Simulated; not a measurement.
Relaxation of CH4BClS (8 atoms, charge 0, multiplicity 1), to a largest force component of 0.015 eV/Å in at most 40 steps.

These are results of an electronic-structure code, RKS BLYP-D4/def2-SVP, not measurements.

```xyz
8
Properties=species:S:1:pos:R:3:forces:R:3
S 0.176 0.849 -1.536 -1.50 1.31 -1.03
C -0.395 0.186 0.042 -0.57 -0.36 1.26
B -0.778 1.394 0.947 -0.24 1.26 0.60
Cl 0.036 1.783 2.538 -0.43 -0.31 -1.04
H -1.121 1.498 -1.774 1.79 -0.70 0.01
H 0.405 -0.398 0.512 0.29 -0.39 -0.10
H -1.297 -0.442 -0.104 0.11 -0.30 -0.04
H -1.681 2.186 0.592 0.55 -0.50 0.34
```

Problem. Where does it end, and by what steps?

Solution. It converged. After 9 steps the energy has fallen by 0.343 eV; Cl4 moved furthest, 0.43 Å.

```
step  energy less start (eV)  largest force component (eV/Å)  accepted
   0                  0.0000                           1.790       yes
   1                 -0.2249                           0.699       yes
   2                 -0.2901                           0.576       yes
   3                 -0.3152                           0.309       yes
   4                 -0.3349                           0.150       yes
   5                 -0.3391                           0.110       yes
   6                 -0.3418                           0.120       yes
   7                 -0.3428                           0.080       yes
   8                 -0.3430                           0.025       yes
   9                 -0.3430                           0.004       yes
```

```xyz
8
Properties=species:S:1:pos:R:3
S 0.232 1.092 -1.289
C -0.510 0.102 0.137
B -0.829 1.401 0.946
Cl 0.262 1.971 2.230
H -0.956 1.490 -1.830
H 0.312 -0.528 0.521
H -1.342 -0.525 -0.231
H -1.827 2.051 0.733
```

Whether the end is a true minimum wasn't checked by a vibrational analysis.

The run took 25 s on 1 CPU thread of a shared host.
